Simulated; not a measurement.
Program: an electronic-structure code. Geometries: PBE0-D4/def2-TZVP. ΔE: electronic, gas phase. CBS: MP2 limit from def2 TZ/QZ plus the TZ coupled-cluster correction, frozen cores. This one scheme is used for every species. DFT in def2-TZVPP. Each species was taken in one conformer, which may not be the lowest. Close contacts that the SMILES don't draw, and that count in the energies: S···B 2.13 Å in `CB[SiH](O)S`.

Reaction (cleavage of the B–Si bond): `CB[SiH](O)S` + NH₃ → `CBN` + `O[SiH2]S`

```tsv
level	ΔE (eV)
ωB97M-V	-1.77
PBE	-1.54
```

**Question.** What does CCSD(T)/CBS give? (An estimate is asked.)

**Answer.** Computed: -1.74 eV. The listed levels differ from it by -0.03, 0.20 eV.

Largest T1 diagnostic among the species: 0.012.

From PBE to PBE0 (25 % exact exchange), in def2-TZVPP and without D4, ΔE moves by −0.12 eV. In def2-TZVPP, CCSD(T) changes the Hartree–Fock value by +0.64 eV (the triples alone add +0.10 eV) and MP2 changes it by +0.67 eV.

CCSD(T)/CBS has its own doubt, a few kJ/mol and more with outer-core shells, so smaller differences from it don't rank the levels.

Wall-clock times of runs on species here: PBE0-D4/def2-TZVP vibrational analysis (3 runs), 7.5 s to 1.9 min each. They ran on 2 threads of AMD EPYC 7571 or AMD EPYC 7R13 (where recorded). Some shared hosts; development build.
